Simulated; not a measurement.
Species: Po16+. Configuration: [Xe] 4f14.

Calculated with a radial shooting solver on a logarithmic mesh with Libxc functionals: scalar-relativistic Kohn-Sham, LB94 model potential, spin-unpolarised, spherical densities, finite nucleus; Fermi nuclear charge, rms radius 5.5628 fm.

Energy parts (Ry):
part                    energy
kinetic             50421.7021
electron-nucleus  -109087.5613
Hartree             15240.2803
(The LB94 potential has no energy functional, so no total or exchange-correlation energy is given.)

Orbitals (lengths in bohr, moments of r in powers of bohr; r(90%) holds 90 % of the orbital's charge):
| orbital | occ. | eigenvalue (Ry) | r(90%) | <r^2> | <r^4> |
|---|---|---|---|---|---|
| 1s | 2 | -6898.024 | 0.0285 | 0.0003347 | 3.118e-07 |
| 2s | 2 | -1267.302 | 0.102 | 0.005057 | 0.00004445 |
| 2p | 6 | -1085.628 | 0.0972 | 0.004341 | 0.00003744 |
| 3s | 2 | -326.9158 | 0.247 | 0.03245 | 0.001584 |
| 3p | 6 | -275.1563 | 0.255 | 0.03377 | 0.001783 |
| 3d | 10 | -223.8486 | 0.239 | 0.02797 | 0.001366 |
| 4s | 2 | -94.70572 | 0.529 | 0.1540 | 0.03404 |
| 4p | 6 | -77.76811 | 0.570 | 0.1765 | 0.04558 |
| 4d | 10 | -58.59079 | 0.611 | 0.1952 | 0.05902 |
| 4f | 14 | -37.50576 | 0.658 | 0.2079 | 0.07880 |
| 5s | 2 | -35.99065 | 1.08 | 0.6575 | 0.5969 |
| 5p | 6 | -30.59888 | 1.19 | 0.7966 | 0.8804 |
| 5d | 0 | -24.20778 | 1.36 | 1.019 | 1.463 |
| 5f | 0 | -17.70182 | 1.63 | 1.448 | 3.022 |
| 6s | 0 | -19.22464 | 1.90 | 2.094 | 5.834 |
| 6p | 0 | -16.99461 | 2.07 | 2.488 | 8.263 |

The highest occupied level is 5p at -416.32 eV. Summed over all electrons, <r^2> = 12.91 bohr^2, which gives a Langevin (diamagnetic) susceptibility term of -10.2 x 10^-6 cm^3/mol. The density falls to 0.001 e/bohr^3 at r = 1.88 bohr.

Timing: the calculation behind this took 8.7 s of wall time on one thread (processor not recorded).
